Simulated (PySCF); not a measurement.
**Telling isomers of C₄H₁₀NOP apart by NMR**

All values are calculated (PySCF 2.14.0 with density-fitted response routines): shielding tensors at PBE0/pcSseg-1 (GIAO), coordinates at the GFN2-xTB level. Fast rotation and ring inversion assumed for equivalent nuclei, gas phase, relativity neglected, a single conformation.

Scale: ¹H (σ = 31.72 ppm), ¹³C (σ = 186.93 ppm) against TMS (reference shieldings calculated alike). Splittings of carbon signals by F and P are missing where no couplings were computed. Where no couplings were computed, multiplicities follow the n + 1 count of equivalent neighbours, and m marks all less simple cases (inequivalent or close neighbours, rings, F or P nearby). Shifts are as computed. Against solution values, carbons near 30 ppm lie about +3 ppm off and those near 130 ppm about +5 ppm. Of 1211 compounds with measured shifts, 218 miss one by over three times the rms of a fit or turn the order of signals round; such compounds aren't used in these exercises. OH and NH positions are gas-phase values without hydrogen bonding to other molecules.

(1) Tabulate the signals of `CNP(C)C(C)=O`, `NP1CCOCC1` and their relative energies.

(2) What is the quickest way to tell CNP(C)C(C)=O from NP1CCOCC1?

Answers

(1) 
```tsv
SMILES	carbon types	δC	δH	E rel. (kcal/mol)
CNP(C)C(C)=O	1×C 3×CH3	235.8, 36.7, 32.3, 22.4	2.70 (m, 3H), 2.33 (m, 3H), 1.60 (br s, 1H), 1.13 (m, 3H)	1.8
NP1CCOCC1	4×CH2	70.0, 42.3	3.88 (m, 4H), 1.61 (m, 4H), 1.02 (br s, 2H)	0.0
```

Energies are electronic energies at PBE0/pcSseg-1 on these geometries, without zero-point or thermal terms, each for the one conformer computed, which needn't be the lowest.

(2) Count the carbon signals: 4 against 2. The first has a carbonyl carbon (C) at 235.8 ppm, the second an sp3 CH2 bonded to O at 70.0 ppm. In the proton spectra the most deshielded non-exchanging signals are 2.70 (m, 3H) and 3.88 (m, 4H).

Timing: of two timed runs behind this (PBE0/pcSseg-1 NMR shielding; inputs of 17 atoms), the shorter took 30 s of wall time and the longer 68 s, on one thread of Arm Neoverse V2 (where recorded). Some hosts were shared with other jobs, which can slow a run.
